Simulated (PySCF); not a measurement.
## How the electrostatic solvation energy scales with the dielectric constant

System: H2GaI (SMILES [GaH2][I]), singlet, at a GFN2-xTB geometry (such geometries of metal compounds can be far from the true shape) (core potentials on I). Level: B3LYP/def2-SVP in PySCF. Sums are taken with unrounded values, so a last digit can differ.

IEF-PCM at a fixed geometry gives E(solvent) - E(gas) = -2.77 kcal/mol in dimethylsulfoxide (ε = 46.826). Other solvents: acetonitrile (ε = 35.688), tetrahydrofuran (ε = 7.4257).

### Question
Estimate the other solvents by scaling with f(ε) = (ε - 1)/(2ε + 1) (Onsager, for a dipole).

### Answer
f = 0.4842 for dimethylsulfoxide; each estimate is -2.77 × f(ε)/0.4842.
| solvent | f(ε) | estimate (kcal/mol) | IEF-PCM run (kcal/mol) |
|---|---|---|---|
| acetonitrile | 0.4793 | -2.74 | -2.74 |
| tetrahydrofuran | 0.4054 | -2.32 | -2.27 |
The scaling leaves out higher multipoles, the cavity's shape and the solute's polarisation. Cavity and dispersion terms are in neither column.
